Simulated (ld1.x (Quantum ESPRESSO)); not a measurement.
**Cutoff test, oxygen, ultrasoft**

```
Element                 : oxygen
Generator               : ld1.x (Quantum ESPRESSO) 7.5
Type                    : ultrasoft
Functional              : PBE
Relativity              : non-relativistic
Frozen core             : [He]
Valence charge          : 6
Reference configuration : 2s1.75 2p4.25
Partial waves           : 2s (bound): rcut 0.70, rcutus 1.00 bohr; 2s channel at -0.6 Ry: rcut 0.70, rcutus 1.00 bohr; 2p (bound): rcut 1.65, rcutus 2.20 bohr; 2p channel at 2.25 Ry: rcut 1.65, rcutus 2.20 bohr
Local potential         : all-electron potential smoothed inside 1.00 bohr (lloc = -1)
Core correction         : Bessel-smoothed model core inside 0.65 bohr
Augmentation charge     : PSQ, radius 0.75 bohr
```

The pseudo-atom Hamiltonian at the reference potential is diagonalised in spherical Bessel functions j_l(qr) that vanish at 20 bohr, with q² up to the cutoff. All-electron valence levels (Ry): 2s -1.7663, 2p -0.6721.

Question: How do the lowest levels (Ry) of each channel move with the cutoff, and are there ghosts?

Answer:

| cutoff (Ry) | s #1 | p #1 | d #1 | d #2 | f #1 | Σ f·Δε (mRy) |
| --- | --- | --- | --- | --- | --- | --- |
| 8 | -1.6659 | -0.5262 | 0.0792 | 0.1870 | 0.1207 | 796.0 |
| 12 | -1.7396 | -0.6643 | 0.0792 | 0.1870 | 0.1207 | 80.1 |
| 18 | -1.7622 | -0.6719 | 0.0792 | 0.1870 | 0.1207 | 8.2 |
| 25 | -1.7652 | -0.6721 | 0.0792 | 0.1870 | 0.1207 | 2.2 |
| 35 | -1.7658 | -0.6721 | 0.0792 | 0.1870 | 0.1207 | 0.9 |
| 45 | -1.7660 | -0.6721 | 0.0792 | 0.1870 | 0.1207 | 0.6 |
| 400 | -1.7663 | -0.6721 | 0.0792 | 0.1870 | 0.1207 | 0.0 |

Result: no extra level below or beside the all-electron valence levels (s, p, d, f tested); 10 mRy is reached at 18 Ry and 1 mRy at 35 Ry.

Timing: the calculation behind this took 1.1 s on one thread (processor not recorded).
